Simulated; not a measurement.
No+, configuration [Hg] 5f14 7s2 6p(up 2.5, down 2.5) (fractional occupations, a model configuration).

All-electron calculation, scalar-relativistic Kohn-Sham, r2SCAN, spin-polarised, spherical densities, finite nucleus; meta-GGA in the generalised Kohn-Sham scheme; Fermi nuclear charge, rms radius 5.9 fm (estimated from 0.836 A^(1/3) + 0.57 fm). Program: a radial shooting solver on a logarithmic mesh with Libxc functionals.

Energy parts (Ry):
| part | energy |
|---|---|
| total | -73089.8531 |
| kinetic | 90330.8279 |
| electron-nucleus | -189016.9415 |
| Hartree | 26738.6668 |
| exchange-correlation | -1142.4063 |

Orbitals (lengths in bohr, moments of r in powers of bohr; <r^-3> diverges for s and p1/2; r(max) is where P^2 peaks):
[
 {"orbital": "1s", "occ.": "2", "eigenvalue (Ry)": "-11032.68", "<r^4>": "1.106e-07", "<r^-3>": "-", "r(max)": "0.006631", "<1/r>": "149.8"},
 {"orbital": "2s", "occ.": "2", "eigenvalue (Ry)": "-2153.117", "<r^4>": "0.00001432", "<r^-3>": "-", "r(max)": "0.04083", "<1/r>": "35.42"},
 {"orbital": "2p", "occ.": "6", "eigenvalue (Ry)": "-1713.880", "<r^4>": "0.00001474", "<r^-3>": "74760", "r(max)": "0.03612", "<1/r>": "27.63"},
 {"orbital": "3s", "occ.": "2", "eigenvalue (Ry)": "-562.5637", "<r^4>": "0.0005031", "<r^-3>": "-", "r(max)": "0.1165", "<1/r>": "12.90"},
 {"orbital": "3p", "occ.": "6", "eigenvalue (Ry)": "-443.0984", "<r^4>": "0.0006589", "<r^-3>": "18940", "r(max)": "0.1220", "<1/r>": "10.76"},
 {"orbital": "3d", "occ.": "10", "eigenvalue (Ry)": "-355.4301", "<r^4>": "0.0005190", "<r^-3>": "1884", "r(max)": "0.1005", "<1/r>": "9.830"},
 {"orbital": "4s", "occ.": "2", "eigenvalue (Ry)": "-152.6131", "<r^4>": "0.009654", "<r^-3>": "-", "r(max)": "0.2584", "<1/r>": "5.650"},
 {"orbital": "4p", "occ.": "6", "eigenvalue (Ry)": "-113.6752", "<r^4>": "0.01424", "<r^-3>": "5260", "r(max)": "0.2812", "<1/r>": "4.821"},
 {"orbital": "4d", "occ.": "10", "eigenvalue (Ry)": "-80.09183", "<r^4>": "0.01749", "<r^-3>": "487.1", "r(max)": "0.2838", "<1/r>": "4.341"},
 {"orbital": "4f", "occ.": "14", "eigenvalue (Ry)": "-46.62034", "<r^4>": "0.01742", "<r^-3>": "112.6", "r(max)": "0.2425", "<1/r>": "3.995"},
 {"orbital": "5s", "occ.": "2", "eigenvalue (Ry)": "-35.93458", "<r^4>": "0.1565", "<r^-3>": "-", "r(max)": "0.5250", "<1/r>": "2.611"},
 {"orbital": "5p", "occ.": "6", "eigenvalue (Ry)": "-23.46797", "<r^4>": "0.2685", "<r^-3>": "1358", "r(max)": "0.5891", "<1/r>": "2.208"},
 {"orbital": "5d", "occ.": "10", "eigenvalue (Ry)": "-11.85063", "<r^4>": "0.5122", "<r^-3>": "106.7", "r(max)": "0.6546", "<1/r>": "1.860"},
 {"orbital": "5f", "occ.": "14", "eigenvalue (Ry)": "-1.29020", "<r^4>": "3.740", "<r^-3>": "13.44", "r(max)": "0.7829", "<1/r>": "1.298"},
 {"orbital": "6s", "occ.": "2", "eigenvalue (Ry)": "-5.63292", "<r^4>": "3.797", "<r^-3>": "-", "r(max)": "1.099", "<1/r>": "1.107"},
 {"orbital": "6p", "occ.": "5", "eigenvalue (Ry)": "-2.74758", "<r^4>": "10.76", "<r^-3>": "203.2", "r(max)": "1.343", "<1/r>": "0.8434"},
 {"orbital": "7s", "occ.": "2", "eigenvalue (Ry)": "-0.83501", "<r^4>": "210.2", "<r^-3>": "-", "r(max)": "2.869", "<1/r>": "0.3816"}
]

The highest occupied level is 7s at -11.361 eV. The density falls to 0.001 e/bohr^3 at r = 4.64 bohr. The electron density at the nucleus is 1.636e+07 e/bohr^3 (large components only). Summed over all electrons, <r^2> = 71.29 bohr^2, which gives a Langevin (diamagnetic) susceptibility term of -56.5 x 10^-6 cm^3/mol.

Run time: the run behind this took 0.44 s of wall time on one thread (processor not recorded).
